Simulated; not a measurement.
All-electron atom: Hs2+ in [Rn] 5f14 6d4 7s1 7d1 (not the ground configuration). Method: Dirac Kohn-Sham, PBEsol, spin-unpolarised, spherical densities, finite nucleus; open shells fill j = l - 1/2 first; Fermi nuclear charge, rms radius 5.97 fm (estimated from 0.836 A^(1/3) + 0.57 fm); computed with a radial shooting solver on a logarithmic mesh with Libxc functionals.

Spin-orbit splittings of the eigenvalues, e(l+1/2) - e(l-1/2), with zeta = 2 splitting/(2l+1) and mean radii in bohr:

\begin{tabular}{lrrrrr}
shell & occ. & splitting (eV) & zeta (eV) & <r> j=l-1/2 & <r> j=l+1/2 \\ \hline
2p & 6 & 8827 & 5885 & 0.03387 & 0.04655 \\
3p & 6 & 2116 & 1411 & 0.1056 & 0.1282 \\
3d & 10 & 378.2 & 151.3 & 0.1095 & 0.1158 \\
4p & 6 & 593.8 & 395.9 & 0.2405 & 0.2823 \\
4d & 10 & 99.59 & 39.83 & 0.2742 & 0.2856 \\
4f & 14 & 28.84 & 8.239 & 0.2655 & 0.2709 \\
5p & 6 & 164.9 & 109.9 & 0.4979 & 0.5824 \\
5d & 10 & 23.79 & 9.518 & 0.6225 & 0.6491 \\
5f & 14 & 4.500 & 1.286 & 0.7924 & 0.8128 \\
6p & 6 & 30.86 & 20.57 & 1.109 & 1.348 \\
6d & 4 & 2.441 & 0.9764 & 1.774 & 1.877 \\
7d & 1 & 0.3094 & 0.1238 & 4.916 & 5.082 \\
\end{tabular}

Timing: the run behind this took 0.25 s on one thread (processor not recorded).
